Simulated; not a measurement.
One start relaxed at several levels (unnamed code in def2-TZVP with def2 ECPs; the program runs unrestricted): ReC, multiplicity 8.

```xyz
2

Re    -0.0203    -0.0238    -1.1360
C      0.0203     0.0238     1.1360
```
Charge 0, spin multiplicity 8.

Bonds are judged by distance (1.2 times the sum of covalent radii, 1.32 for bridging hydrogen, 1.5 where pieces are held stiffly; atoms across a flat four-ring of two O, N, S or halogen bridges, and doubly bridged s-block atoms, are not joined).

The multiplicity alone is fixed; the levels may sit in different spatial states. CCSD(T) was run as well and is left out as doubtful (T1 = 0.058).

```csv
level,first stationary point,lowering from it (kcal/mol),final structure,point group,C–Re bonds (Å),lowest mode (cm⁻¹),"rough cost (core-s, shared machine)"
PBE,minimum,0.0,same bonds,C∞v,2.120,533,50
r2SCAN,minimum,0.0,same bonds,C∞v,2.128,525,80
B3LYP (VWN5),minimum,0.0,same bonds,C∞v,2.162,420,50
PBE0,minimum,0.0,same bonds,C∞v,2.120,512,40
```

Spin–orbit coupling is left out, which matters for heavy atoms.
PBE: At this level the state lies 104.7 kcal/mol above the end found at multiplicity 4.
PBE: At the end point <S²> = 15.79.
r2SCAN: At this level the state lies 89.3 kcal/mol above the end found at multiplicity 4, a state with doubts of its own.
r2SCAN: At the end point <S²> = 15.85.
B3LYP (VWN5): At this level the state lies 99.1 kcal/mol above the end found at multiplicity 4.
B3LYP (VWN5): At the end point <S²> = 15.80.
PBE0: At this level the state lies 92.6 kcal/mol above the end found at multiplicity 4, a state with doubts of its own.
PBE0: <S²> is 15.86 against 15.75 for a pure state.
